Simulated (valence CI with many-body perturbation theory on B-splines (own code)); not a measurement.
Level structure of Cm XXVI

Level of theory: relativistic CI+MBPT: three valence electrons over a frozen Dirac-Fock core [Xe] 4f14, radial functions for each j: 7 s, 7 p, 8 d, 6 f, 4 g, 1 h, with the one-electron correlation potential Σ1, the two-electron term Σ2, the three-electron term Σ3, Breit, model QED; selected CI, second order for the rest, scaled by the run's own slope (own B-spline code, finite nucleus).

No measured levels were compared; by estimate terms of the open shell hold to 2 to 4 % of their energy, and close levels can change places. Excitations out of the core, of the other parity, are not computed and may begin above about 88.5 eV (a cautious bound); beyond it only levels of the ground parity were kept, without lifetimes.

Levels 1 to 26 of 26, with energies above the lowest level, (5d3/2^3) J=3/2. "Leading %" is the weight of the configuration and term that name the level; weights of strongly mixed levels are sums over their largest components and can fall short. In the jj column 3d3/2^4 stands for four electrons in 3d with j = 3/2. Lifetimes count E1, E2, E3, M1 and M2 decay at the calculated energies, and are blank where another channel may lead or the interval is too uncertain; long ones can be off by a factor of two.

```csv
No.,Configuration,Term,J,E (cm⁻¹),Leading %,Lifetime,g,Leading jj
1,5d³,⁴F,3/2,0,47,,0.713,5d3/2^3 (98 %)
2,5d³,⁴F,5/2,99482,83,41.6 μs,1.058,5d3/2^2 5d5/2 (99 %)
3,5d³,⁴P,3/2,110630,39,52.2 μs,1.191,5d3/2^2 5d5/2 (98 %)
4,5d³,²G,7/2,119440,48,7.38 ms,1.050,5d3/2^2 5d5/2 (96 %)
5,5d³,²H,9/2,120610,46,,1.044,5d3/2^2 5d5/2 (99 %)
6,5d³,⁴P,1/2,120810,59,137 μs,1.839,5d3/2^2 5d5/2 (100 %)
7,5d³,²D,5/2,162770,41,321 μs,1.266,5d3/2^2 5d5/2 (94 %)
8,5d³,⁴F,7/2,217000,65,22.1 μs,1.120,5d3/2 5d5/2^2 (98 %)
9,5d³,⁴F,9/2,226290,51,38.2 μs,1.140,5d3/2 5d5/2^2 (98 %)
10,5d³,⁴P,3/2,234170,41,18.4 μs,1.124,5d3/2 5d5/2^2 (99 %)
11,5d³,²P,1/2,239600,58,28.4 μs,1.493,5d3/2 5d5/2^2 (100 %)
12,5d³,⁴P,5/2,242380,39,35.9 μs,1.286,5d3/2 5d5/2^2 (94 %)
13,5d³,²H,11/2,244970,100,92.2 μs,1.089,5d3/2 5d5/2^2 (100 %)
14,5d³,²D,5/2,258480,46,58.1 μs,1.098,5d3/2 5d5/2^2 (98 %)
15,5d³,²F,7/2,260520,79,71.2 μs,1.094,5d3/2 5d5/2^2 (98 %)
16,5d³,²D,3/2,296440,77,33.0 μs,0.901,5d3/2 5d5/2^2 (94 %)
17,5d³,²G,9/2,343080,51,18.3 μs,1.163,5d5/2^3 (98 %)
18,5d³,²D,3/2,367620,46,17.3 μs,1.126,5d5/2^3 (95 %)
19,5d³,²D,5/2,387750,61,13.7 μs,1.169,5d5/2^3 (96 %)
20,5d²6s,⁴F,3/2,1288700,76,,0.507,5d3/2^2 6s (99 %)
21,5d²6s,⁴F,5/2,1295200,39,,1.028,5d3/2^2 6s (99 %)
22,5d²6s,⁴P,1/2,1333300,54,,2.113,5d3/2^2 6s (98 %)
23,5d²6s,⁴F,7/2,1402000,84,,1.219,5d3/2 5d5/2 6s (99 %)
24,5d²6s,⁴F,5/2,1406400,58,,0.998,5d3/2 5d5/2 6s (99 %)
25,5d²6s,⁴P,3/2,1421900,74,,1.466,5d3/2 5d5/2 6s (99 %)
26,5d²6s,⁴P,5/2,1422300,48,,1.295,5d3/2 5d5/2 6s (100 %)
```

The ionisation energy to 5d² ³F2 of the next ion comes out as 690.54 eV (NIST: 689 ± 4 eV (theoretical)). All 26 levels together are meant to be complete up to 713650 cm⁻¹.

Cost: the calculation behind this took 1.9 min on one thread of Intel Xeon at 2.3 GHz. The host was shared, so the time is rough.
